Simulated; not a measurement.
All-electron atom: At in [Xe] 4f13.5 5d10 6s2 6p5.5 (fractional occupations, a model configuration). All-electron calculation, scalar-relativistic Kohn-Sham, SCAN, spin-unpolarised, spherical densities, finite nucleus; meta-GGA in the generalised Kohn-Sham scheme; Fermi nuclear charge, rms radius 5.5391 fm. Program: a radial shooting solver on a logarithmic mesh with Libxc functionals.

Unscreened Slater integrals over Kohn-Sham orbitals (hartree).

\begin{tabular}{lr}
integral & value \\ \hline
F0(6p,6p) & 0.35538 \\
F2(6p,6p) & 0.19021 \\
F0(6p,6s) & 0.39768 \\
G1(6p,6s) & 0.24148 \\
F0(6p,5d) & 0.44356 \\
F2(6p,5d) & 0.13386 \\
G1(6p,5d) & 0.044679 \\
G3(6p,5d) & 0.039549 \\
F0(6p,5p) & 0.45330 \\
F2(6p,5p) & 0.10618 \\
G0(6p,5p) & 0.017282 \\
G2(6p,5p) & 0.023504 \\
F0(6s,6s) & 0.46549 \\
F0(6s,5d) & 0.55526 \\
G2(6s,5d) & 0.10226 \\
F0(6s,5p) & 0.57417 \\
G1(6s,5p) & 0.044189 \\
F0(5d,5d) & 0.81769 \\
F2(5d,5d) & 0.43061 \\
F4(5d,5d) & 0.29007 \\
F0(5d,5p) & 0.89786 \\
F2(5d,5p) & 0.46208 \\
G1(5d,5p) & 0.56975 \\
G3(5d,5p) & 0.35687 \\
F0(5p,5p) & 1.0123 \\
F2(5p,5p) & 0.54731 \\
\end{tabular}

Derived for the open shells (J is the average intra-shell exchange parameter used in DFT+U). 6p: J = F2/5 = 0.03804 hartree.

Cost: the run behind this took 0.16 s on one thread (processor not recorded).
